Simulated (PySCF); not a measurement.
**Question.** Write Cartesian coordinates for W(CO)6, `[O+]#[C-]->[W](<-[C-]#[O+])(<-[C-]#[O+])(<-[C-]#[O+])(<-[C-]#[O+])<-[C-]#[O+]` as optimised with PBE0-D3(BJ)/def2-SVP. (Singlet state.)

**Answer.** 
```
atom  x, y, z in Å
W1     0.0029   -0.0042    0.0018
C2    -0.0161   -0.0150    2.0741
O3    -0.0304   -0.0209    3.2159
C4     0.0196    0.0075   -2.0703
O5     0.0295    0.0152   -3.2121
C6     2.0754    0.0020    0.0203
O7     3.2172    0.0053    0.0312
C8    -2.0692   -0.0097   -0.0178
O9    -3.2110   -0.0139   -0.0311
C10    0.0024    2.0678    0.0120
O11   -0.0001    3.2096    0.0177
C12    0.0043   -2.0770   -0.0077
O13    0.0061   -3.2187   -0.0118
```

Orientation and origin are arbitrary. Atoms count from 1 in this order. All 6 C–W bonds measure 2.072 to 2.073 Å. W1 (tungsten bonded to 6 C) is octahedral (the three widest angles are 180.0°, 180.0° and 179.9°, the others run from 89.8° to 90.1°). All 6 C–O bonds measure 1.142 Å.

Bonds between heavy atoms (Å): W1–C2 2.072, W1–C4 2.072, W1–C6 2.073, W1–C8 2.072, W1–C10 2.072, W1–C12 2.073, C2–O3 1.142, C4–O5 1.142, C6–O7 1.142, C8–O9 1.142, C10–O11 1.142, C12–O13 1.142.

Method used: PBE0-D3(BJ)/def2-SVP geometry optimisation, gas phase, def2 core potentials past Kr in PySCF.

Point group: Oh (every atom within 0.08 Å of its image). Whether it is a minimum is left open (no frequencies).

On an Arm Neoverse V2 with one thread (shared host), this took 3.9 min and 1.1 GiB of memory at its peak. That covers the optimisation of the geometry.
